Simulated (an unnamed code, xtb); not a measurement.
One start relaxed at several levels (xtb for GFN2-xTB, else the unnamed code in def2-TZVPD; the unnamed code runs restricted): [GeHF4]−, start shape: square pyramidal, H at the apex, trans F/F, F/F.

```xyz
6

Ge    -0.0020    -0.0042    -0.0044
H      0.4671     0.9901     1.0422
F     -0.2081     1.0338    -1.4346
F     -1.7689     0.0533     0.1963
F     -0.0244    -1.5268     0.9157
F      1.5363    -0.5463    -0.7153
```
Charge -1, spin multiplicity 1.

The start has about C4v symmetry, which a relaxation tends to keep; saddle points are then followed down their imaginary modes, and whether a run stops on one can hang on numerical noise. Bonds are judged by distance (1.2 times the sum of covalent radii, 1.32 for bridging hydrogen, 1.5 where pieces are held stiffly; atoms across a flat four-ring of two O, N, S or halogen bridges, and doubly bridged s-block atoms, are not joined).

| level | first stationary point | lowering from it (kcal/mol) | final structure | point group | F–Ge bonds (Å) | Ge–H bonds (Å) | lowest mode (cm⁻¹) | rough cost (core-s, shared machine) |
|---|---|---|---|---|---|---|---|---|
| GFN2-xTB | first-order saddle, 29i cm⁻¹ | 0.1 | same bonds, distorted trigonal bipyramidal, trans F/F | C2v | 1.779 to 1.825 | 1.494 | 40 | - |
| PBE | first-order saddle, 83i cm⁻¹ | 2.9 | same bonds, trigonal bipyramidal, trans F/F | C2v | 1.784 to 1.846 | 1.558 | 114 | 200 |
| B3LYP (VWN5) | first-order saddle, 89i cm⁻¹ | 3.2 | same bonds, trigonal bipyramidal, trans F/F | C2v | 1.768 to 1.831 | 1.545 | 121 | 400 |
